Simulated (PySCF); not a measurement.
**How the method moves the HOMO and LUMO of `[PH2][GeH2][CH]1CCC1`**

C4H11GeP.
Structure used (PBE0-D3(BJ)/def2-SVP), in Å, numbered top down from 1:
```
atom  x, y, z in Å
P1     3.6061    0.3700    0.6566
Ge2    1.4957   -0.4643    1.1824
C3     0.2223   -0.3364   -0.2993
C4    -1.2558   -0.6610    0.0430
C5    -1.6568    0.7806   -0.3363
C6    -0.1917    1.1024   -0.7017
H7     3.6918   -0.3755   -0.5599
H8     3.0763    1.5272    0.0050
H9     1.6662   -1.9284    1.6428
H10    0.9557    0.3635    2.3707
H11    0.6210   -0.9296   -1.1364
H12   -1.6991   -1.4445   -0.5894
H13   -1.4539   -0.9329    1.0920
H14   -2.0591    1.3748    0.4970
H15   -2.3648    0.8548   -1.1744
H16    0.2636    1.9121   -0.1087
H17   -0.0232    1.3389   -1.7627
```

Basis pcSseg-1 throughout (PySCF), one geometry. Geometry: PBE0-D3(BJ)/def2-SVP, one conformer, isolated molecule. The calculation is non-relativistic, for germanium too.

Task: How do the orbital energies, the gap and the dipole change with the method?

Result: 
```tsv
method	kind	HOMO (eV)	LUMO (eV)	gap (eV)	μ (D)	SCF cycles
BLYP	GGA	-5.87	-0.18	5.69	1.81	13
B97-D	GGA	-6.00	-0.22	5.78	1.91	12
OPBE	GGA	-6.04	-0.13	5.91	2.04	12
PBE	GGA	-6.04	-0.29	5.75	1.94	13
KT2	GGA	-6.11	-0.37	5.74	1.87	12
KT3	GGA	-6.11	-0.28	5.84	1.82	12
LDA	LDA	-6.14	-0.51	5.63	1.98	13
BP86	GGA	-6.15	-0.40	5.75	1.96	13
B97-2	global hybrid	-6.92	0.56	7.48	1.95	11
B3LYP	global hybrid	-6.92	0.36	7.28	1.84	11
PBE0	global hybrid	-7.15	0.59	7.74	1.96	11
mPW1PW91	global hybrid	-7.18	0.58	7.76	1.95	11
BHandHLYP	global hybrid	-8.11	1.53	9.64	1.84	10
CAM-B3LYP	range-separated hybrid	-8.38	1.62	10.00	1.83	11
wB97X-D	range-separated hybrid	-8.94	2.29	11.22	1.97	11
HF	Hartree–Fock	-9.62	3.76	13.38	1.92	10
LC-wPBE	range-separated hybrid	-9.72	2.76	12.48	1.97	11
```

The HOMO spans 3.84 eV, from BLYP down to LC-wPBE, and the gap runs from 5.63 eV (LDA) to 13.38 eV (HF). Over the methods BLYP (0 %), B97-D (0 %), OPBE (0 %), PBE (0 %), KT2 (0 %), KT3 (0 %), LDA (0 %), BP86 (0 %), B97-2 (21 %), B3LYP (20 %), PBE0 (25 %), mPW1PW91 (25 %), BHandHLYP (50 %), HF (100 %), a straight line through the gap against the share of exact exchange rises by 0.77 eV for each 10 % (correlation coefficient 0.999). The dipole ranges from 1.81 D (BLYP) to 2.04 D (OPBE). This basis has no diffuse functions.

The vertical ΔSCF ionisation energy at CAM-B3LYP/def2-SVPD is 9.04 eV; −ε(HOMO) comes closest to it with wB97X-D (8.94 eV).

Time and hardware: 18 timed runs behind this (inputs of 17 atoms) needed 15 s to 2.8 min of wall time each (median 35 s), on one thread (processor not recorded). For example: HF/pcSseg-1 NMR shielding, 15 s; B97-2/pcSseg-1 NMR shielding, 26 s; OPBE/pcSseg-1 NMR shielding, 32 s; PBE/pcSseg-1 NMR shielding, 35 s; KT3/pcSseg-1 NMR shielding, 41 s; TDDFT CAM-B3LYP/def2-SVPD, 2.8 min. This isn't a like-for-like benchmark.
